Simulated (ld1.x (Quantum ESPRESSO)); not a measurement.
## uranium (U): ultrasoft pseudisation with PBE, non-relativistic reference atom.

| Item | Value |
| --- | --- |
| Element | U |
| Generator | ld1.x (Quantum ESPRESSO) 7.5 |
| Type | ultrasoft |
| Functional | PBE |
| Relativity | non-relativistic |
| Frozen core | [Xe] 4f14 5d10 |
| Valence charge | 14 |
| Reference configuration | 5f3 6s2 6p6 6d1 7s2 7p0 |
| Partial waves | 6s (bound): rcut 2.15, rcutus 2.40 bohr; 7s (bound): rcut 2.15, rcutus 2.40 bohr; 6p (bound): rcut 2.50, rcutus 2.65 bohr; 7p (bound, empty): rcut 2.50, rcutus 2.65 bohr; 6d (bound): rcut 3.35, rcutus 4.15 bohr; 6d channel at 0.65 Ry: rcut 3.35, rcutus 4.15 bohr; 5f (bound): rcut 1.05, rcutus 1.35 bohr; 5f channel at -0.3 Ry: rcut 1.05, rcutus 1.35 bohr |
| Local potential | all-electron potential smoothed inside 2.10 bohr (lloc = -1) |
| Core correction | a·sin(br)/r model core inside 0.75 bohr |
| Augmentation charge | PSQ, radius 0.95 bohr |

All-electron outer shells of the reference configuration (PBE, non-relativistic, ld1.x):

```
shell  level (eV)  outermost node (bohr)  outermost maximum (bohr)
   5p     -191.13                   0.43                      0.74
   5d     -105.21                   0.43                      0.80
   6s      -35.94                   0.88                      1.53
   6p      -22.28                   0.93                      1.70
   5f       -9.83                   0.43                      0.99
   6d       -3.76                   1.06                      2.26
   7s       -3.43                   2.01                      4.07
   7p       -1.42                   2.31                      5.09
```

**Question.** Is a potential produced?

**Answer.** No. ld1.x (Quantum ESPRESSO) 7.5 stopped with "chargeps: negative rho": the spherical valence density built from the smooth waves and the augmentation charge turned negative at some radius.

The calculation behind this lasted 0.22 s of wall time on one thread (processor not recorded).
